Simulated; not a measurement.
All-electron atom: Cf64+ in [Ar] 3d10 4s2 4p4. All-electron calculation, scalar-relativistic Kohn-Sham, exchange-only LDA, spin-polarised, spherical densities, point nucleus; open shells are filled with parallel spins first (spin-orbit coupling, left out, can overturn this in heavy ions). Program: a radial shooting solver on a logarithmic mesh with Libxc functionals.

Radial electron density D(r) = 4 pi r^2 rho(r):

| r (bohr) | D(r) (e/bohr) | spin D(r) |
|---|---|---|
| 0.001487 | 49.68 | 0.00108 |
| 0.001875 | 63.49 | 0.00293 |
| 0.002384 | 80.08 | 0.00712 |
| 0.003006 | 97.62 | 0.0157 |
| 0.003821 | 115.8 | 0.0337 |
| 0.004819 | 131.2 | 0.0684 |
| 0.006127 | 141.8 | 0.137 |
| 0.007788 | 144.6 | 0.265 |
| 0.009822 | 139.6 | 0.479 |
| 0.01249 | 130.1 | 0.827 |
| 0.01575 | 125.2 | 1.29 |
| 0.02002 | 134.0 | 1.82 |
| 0.02525 | 158.0 | 2.15 |
| 0.03209 | 185.2 | 1.93 |
| 0.04047 | 191.5 | 1.04 |
| 0.05145 | 168.4 | 0.0631 |
| 0.06489 | 143.3 | 0.493 |
| 0.08249 | 149.7 | 2.80 |
| 0.104 | 171.3 | 4.12 |
| 0.1322 | 152.1 | 1.74 |
| 0.1668 | 93.32 | 0.114 |
| 0.212 | 51.74 | 5.26 |
| 0.2674 | 38.60 | 10.3 |
| 0.3399 | 21.00 | 7.17 |
| 0.4286 | 5.467 | 2.05 |
| 0.5449 | 0.5019 | 0.200 |
| 0.6872 | 0.01560 | 0.00657 |

D(r) has 3 maxima, at r = 0.00748, 0.0380, 0.109 bohr, and minima at 0.0156, 0.0703 bohr, inside which lie 1.82, 10.76 electrons.

Run time: the calculation behind this took 0.19 s of wall time on one thread (processor not recorded).
